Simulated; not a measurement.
Problem. Charge is removed step by step from the 3d level of Ce22+, starting from [Kr]. Method: scalar-relativistic Kohn-Sham, SCAN, spin-unpolarised, spherical densities, finite nucleus; meta-GGA in the generalised Kohn-Sham scheme; Fermi nuclear charge, rms radius 4.8771 fm; computed with a radial shooting solver on a logarithmic mesh with Libxc functionals. At the starting occupation the eigenvalue is -1482.1 eV. Estimate the energy to remove one whole electron from this level, the eigenvalue at the end, and how far E(n) bends from a straight line.

Solution. Delta-SCF 1522.3 eV; final eigenvalue -1564.8 eV; the deviation from the straight line is -10.332 eV at 0.5 electron removed, the largest on the grid computed. Slater's transition state (half an electron removed) gives 1523.2 eV. Integrating minus the eigenvalue over the occupation (Janak's theorem) gives 1523.3 eV. In this scalar-relativistic scheme the density is built from large components alone, so the theorem holds only approximately. The mean slope of the eigenvalue, de/dn, is 82.7 eV per electron.

Time and hardware: 11 timed runs behind this took 0.11 to 0.12 s of wall time each (median 0.11 s), on one thread (processor not recorded).
